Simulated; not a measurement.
Reaction (ligand exchange at a B–C bond): `B[CH]([AlH2])BN` + H₂S → `NBS` + `B[CH2][AlH2]`

Isolated molecules relaxed with PBE0-D4/def2-TZVP; ΔE leaves out vibrations. CCSD(T)/CBS adds triple-zeta CCSD(T) − MP2 to the extrapolated MP2 energy (def2 sets, frozen cores). This one scheme is used for every species. Each species was taken in one conformer, which may not be the lowest.

```csv
species,MP2/def2-TZVPP energy (Eh)
`B[CH]([AlH2])BN`,-389.03557
H₂S,-398.89878
`NBS`,-479.60998
`B[CH2][AlH2]`,-308.33602
```

(1) Work out ΔE.

Largest T1 diagnostic among the species: 0.013.

Answers

(1) ΔE = (-479.60998) + (-308.33602) − (-389.03557) − (-398.89878) = -0.01165 Eh = -30.6 kJ/mol. CCSD(T)/CBS gives -29.9 kJ/mol.

In def2-TZVPP, CCSD(T) changes the Hartree–Fock value by +27.3 kJ/mol (the triples alone add +3.5 kJ/mol) and MP2 changes it by +26.3 kJ/mol. The D4 term adds +6.6 kJ/mol with B3LYP and +3.8 kJ/mol with PBE0; it sums over pairs of atoms, weighted by their polarisabilities, and B3LYP, whose exchange is more repulsive, gets the larger term.

B3LYP here is the variant with VWN-RPA as its local correlation; programs differ in this.

Wall times of runs on species here (3 to 13 atoms): PBE0-D4/def2-TZVPP single point (4 runs), 0.25 to 5.5 s each on 2 to 4 threads; PBE0-D4/def2-TZVP vibrational analysis (3 runs), 2.9 to 62 s each on 2 threads. They ran on AMD EPYC 7R43 or Arm Neoverse V2 (where recorded). Some hosts were shared with other jobs. The program was a development build.
